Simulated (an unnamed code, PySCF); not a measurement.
Energy difference 2 R1 → P1, each structure at its B3LYP-D3(BJ)/def2-TZVP stationary point, reached from a drawn start (curvature not checked).
P1, C2H8O2 (SMILES CO.CO) (charge 0, multiplicity 1):
```
atom    x (Å)    y (Å)    z (Å)
----  -------  -------  -------
C     -1.1419  -0.9061  -1.6808
O     -0.1855  -1.3618  -0.7435
H     -2.1680  -0.9906  -1.3025
H     -1.0548  -1.5312  -2.5699
H     -0.9704   0.1361  -1.9786
H     -0.2389  -0.8006   0.0467
C      1.2194   1.0964   1.1837
O     -0.0392   0.4658   1.4313
H      1.3891   1.9284   1.8722
H      1.1795   1.4821   0.1673
H      2.0477   0.3867   1.2546
H     -0.0370   0.0946   2.3195
```
R1: CH4O (SMILES CO), charge 0, multiplicity 1.

P less R. No zero-point or thermal terms. One arrangement of each flexible species, with no search for the lowest. No counterpoise correction.

Correlated levels freeze the cores. CBS(a, b) extrapolates the correlation energy as X⁻³ and adds the Hartree–Fock energy of set b.

The values were computed with the unnamed code; PySCF for the D3/D4 terms. All values are computed, each at the level named.

| level | reaction energy (kcal/mol) |
|---|---|
| HF/aug-cc-pVQZ | -3.06 |
| PBE-D3(BJ)/def2-TZVPPD | -6.07 |
| r2SCAN-D3(BJ)/def2-TZVPPD | -5.98 |
| BHLYP-D3(BJ)/def2-TZVPPD | -5.98 |
| CAM-B3LYP/def2-TZVPPD | -5.36 |
| CAM-B3LYP-D4/def2-TZVPPD | -6.28 |
| MP2/aug-cc-pVDZ | -6.37 |
| MP2/CBS(aug-cc-pVTZ, aug-cc-pVQZ) | -5.84 |
| CCSD(T)/aug-cc-pVTZ | (withheld) |

### Question
Fill in the missing entries.

### Answer

- CCSD(T)/aug-cc-pVTZ, reaction energy (kcal/mol): -6.12
